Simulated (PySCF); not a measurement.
Two-component Hartree-Fock for U(6+) (uranium, charge +6)

Start: [Rn]. Calculated with PySCF 2.14 in dyall-v2z with one added diffuse shell each of s, p, d, f, g type (27s24p18d13f3g, 307 functions): generalised Hartree-Fock with the X2C-1e Hamiltonian and a Gaussian nucleus; spin-orbit coupling (SO) screened by Boettger's factors.

```tsv
spinor shell	electrons	ε, screened SO (eV)	weight of nominal j (screened SO)	rms radius, screened SO (bohr)
1s1/2	2	-116329.4	1.000	0.0153
2s1/2	2	-21982.0	1.000	0.0619
2p1/2	2	-21177.9	1.000	0.0518
2p3/2	4	-17348.8	1.000	0.0614
3s1/2	2	-5692.4	1.000	0.158
3p1/2	2	-5327.3	1.000	0.150
3p3/2	4	-4434.6	1.000	0.169
3d3/2	4	-3859.9	1.000	0.147
3d5/2	6	-3678.2	1.000	0.152
4s1/2	2	-1553.2	1.000	0.340
4p1/2	2	-1387.3	1.000	0.340
4p3/2	4	-1151.3	1.000	0.377
4d3/2	4	-885.96	1.000	0.376
4d5/2	6	-841.46	1.000	0.387
4f5/2	6	-490.31	1.000	0.380
4f7/2	8	-478.94	1.000	0.385
5s1/2	2	-417.99	1.000	0.708
5p1/2	2	-350.67	1.000	0.737
5p3/2	4	-294.49	1.000	0.814
5d3/2	4	-191.37	1.000	0.911
5d5/2	6	-182.50	1.000	0.938
6s1/2	2	-125.10	1.000	1.49
6p1/2	2	-101.16	1.000	1.61
6p3/2	4	-88.889	1.000	1.78
```

| quantity | screened SO |
| --- | --- |
| E (hartree) | -28030.50122 |
| M_J | 0 |
| ⟨J²⟩ | 0.000 |
| ⟨L²⟩ | 0.385 |
| ⟨S²⟩ | 0.385 |

Breit and QED terms are absent; they matter most for the inner s and p1/2 levels.

Densities and radii are taken from the X2C orbitals without a picture-change correction, which distorts them close to the nucleus.

The PySCF run behind this took 38 s on 8 threads of Intel Xeon Platinum 8488C. The host was shared, so the time is rough. Work shared with other runs, such as the integrals, isn't counted.
